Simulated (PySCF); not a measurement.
## Magnetic susceptibility: `[cH]12->[Al+]345<-[cH]1[cH]->3[cH-]->4[cH]->52`, C5H5Al

Geometry (Å), atoms numbered from 1 in this order:
```xyz
11

Al   -0.0322    0.0257   -1.9824
C    -0.9030    0.7791    0.1657
C     0.4655    1.1005    0.1473
C     1.1938   -0.1016    0.1207
C     0.2752   -1.1659    0.1227
C    -1.0204   -0.6216    0.1515
H    -1.7120    1.4778    0.3013
H     0.8828    2.0870    0.2655
H     2.2633   -0.1925    0.2157
H     0.5221   -2.2102    0.2200
H    -1.9351   -1.1784    0.2719
```

Computed with GIAO BP86/def2-SVP magnetisability, rotational g tensor and spin-rotation constants, non-relativistic, gas phase (PySCF). Geometry: GFN2-xTB.

Question: What are the magnetisability and the molar susceptibility?

Answer: Isotropic -1326 × 10⁻³⁰ J/T², or -79.8 × 10⁻⁶ cm³/mol; principal values -1676, -1151, -1150 × 10⁻³⁰ J/T², anisotropy 525 × 10⁻³⁰ J/T² (root of half the summed squared differences of the principal values). The susceptibility is in cgs units.

Question: Split it along the inertial axes a, b, c into diamagnetic and paramagnetic parts about the centre of mass, with the quadrupole moment.

Answer: 
| axis | χ (10⁻⁶ cm³/mol) | diamagnetic (10⁻⁶ cm³/mol) | paramagnetic (10⁻⁶ cm³/mol) | summed x² of all electrons (Å²) | quadrupole Θ (D Å) |
| --- | --- | --- | --- | --- | --- |
| a | -100.9 | -361.2 | 260.2 | 53.6 | -8.20 |
| b | -69.3 | -408.0 | 338.7 | 42.6 | +4.10 |
| c | -69.3 | -408.0 | 338.7 | 42.6 | +4.10 |

Anisotropies 2χaa − χbb − χcc = -63.3 and 2χbb − χaa − χcc = +31.6 × 10⁻⁶ cm³/mol. Θ is traceless in Buckingham's convention.

Question: And the rotational g tensor?

Answer: 
```
axis  rotational constant (GHz)        g  nuclear part  electronic part
   a                     4.5243  +0.0655        0.6186          -0.5532
   b                     3.5418  -0.0135        0.5501          -0.5636
   c                     3.5416  -0.0135        0.5501          -0.5635
```
Prolate top; isotopes 27Al, 12C, 1H; no vibrational averaging.

Run time: the PySCF run behind this (11 atoms in its input) needed 21 s (wall time) on one thread of Arm Neoverse N1, with a peak memory of 0.41 GiB. The host was shared with other jobs, which can slow a run.
